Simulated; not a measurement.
One start relaxed at several levels (unnamed code in def2-TZVP; correlated levels with the program's default frozen cores; runs unrestricted, except MP2 and CCSD(T) at multiplicity 1, which are restricted): H2P (charge +1), multiplicity 3.

```xyz
3

P     -0.0237     0.5286     0.0030
H     -1.1348    -0.2899    -0.0011
H      1.1584    -0.2387    -0.0020
```
Charge +1, spin multiplicity 3.

MP2 started from a stationary point reached with r2SCANh/def2-TZVP; CCSD(T) started from a stationary point reached with r2SCANh/def2-TZVP. Bonds are judged by distance (1.2 times the sum of covalent radii, 1.32 for bridging hydrogen, 1.5 where pieces are held stiffly; atoms across a flat four-ring of two O, N, S or halogen bridges, and doubly bridged s-block atoms, are not joined).

The multiplicity alone is fixed; the levels may sit in different spatial states.

```csv
level,first stationary point,lowering from it (kcal/mol),final structure,point group,P–H bonds (Å),lowest mode (cm⁻¹),"rough cost (core-s, shared machine)"
r2SCANh,minimum,0.0,same bonds,C2v,1.411,970,10
CAM-B3LYP,minimum,0.0,same bonds,C2v,1.413,980,10
MP2,minimum,0.0,same bonds,C2v,1.404,1000,6 (from a pre-relaxed start)
CCSD(T),minimum,0.0,same bonds,C2v,1.412,970,20 (from a pre-relaxed start)
```

r2SCANh: At this level the state lies 8.13 kcal/mol above the end found at multiplicity 1, a broken-symmetry solution with <S²> = 0.38 rather than a pure singlet.
r2SCANh: At the end point <S²> = 2.01.
CAM-B3LYP: At this level the state lies 16.0 kcal/mol above the end found at multiplicity 1.
CAM-B3LYP: At the end point <S²> = 2.00.
MP2: At this level the state lies 13.0 kcal/mol above the end found at multiplicity 1.
MP2, CCSD(T): At the end point <S²> of the reference = 2.01.
CCSD(T): At this level the state lies 17.0 kcal/mol above the end found at multiplicity 1.
